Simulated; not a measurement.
PBE against CCSD(T) for GeH4. Each level is taken at its own relaxed geometries (where no basis is named, def2-TZVP; correlated levels with the program's default frozen cores; DFT functionals carry a dispersion term only where D3 is named).

The structure compared is the lowest at CCSD(T) among those that both levels reach and that pass the checks made (modes over 15 cm⁻¹, clear bonding, no singlet with degenerate open orbitals and, where defined, T1 under 0.022 for singlets or 0.03 for open shells and <S²> within 0.1 of the pure value). Its geometry at CCSD(T):

```xyz
5

Ge     0.0000     0.0000     0.0000
H     -0.6235    -0.8649    -1.1010
H      0.5667    -0.9039     1.1003
H     -1.0717     0.9195     0.5957
H      1.1285     0.8493    -0.5951
```
Charge 0, spin multiplicity 1.

| quantity | PBE | r2SCAN | r2SCANh | B3LYP (VWN5) | PBE0 | CAM-B3LYP | MP2 | CCSD(T) | PBE − CCSD(T) |
|---|---|---|---|---|---|---|---|---|---|
| mean Ge–H bond of the singlet (Å) | 1.544 | 1.530 | 1.528 | 1.537 | 1.534 | 1.529 | 1.525 | 1.533 | +0.011 |
| highest mode of the singlet (cm⁻¹) | 2112 | 2177 | 2191 | 2151 | 2175 | 2194 | 2245 | 2198 | -86 |
| harmonic zero-point energy of the singlet (kcal/mol) | 17.98 | 18.60 | 18.74 | 18.46 | 18.59 | 18.82 | 19.21 | 18.78 | -0.80 |

Singlets are restricted at MP2, CCSD(T). Singlets are unrestricted at PBE, r2SCAN, r2SCANh, B3LYP (VWN5), PBE0, CAM-B3LYP. CCSD(T) started from a stationary point reached with r2SCANh/def2-TZVP; MP2 started from a stationary point reached with r2SCANh/def2-TZVP. Only some starts were tried; other isomers or loose complexes may lie lower. Multiplicity 3 is left out (a mode under 15 cm⁻¹ at CCSD(T)). Multiplicity 5 is left out (unconverged or unlike at the two levels, or too high above the lowest end found). Modes are matched by rank, not by symmetry. 

CCSD(T) is a level with limits of its own, so these are differences from it and not errors. Atoms up to krypton are treated without relativity. Differences are taken before rounding.
Bonds are judged by distance (1.2 times the sum of covalent radii, 1.32 for bridging hydrogen, 1.5 where pieces are held stiffly; atoms across a flat four-ring of two O, N, S or halogen bridges, and doubly bridged s-block atoms, are not joined).
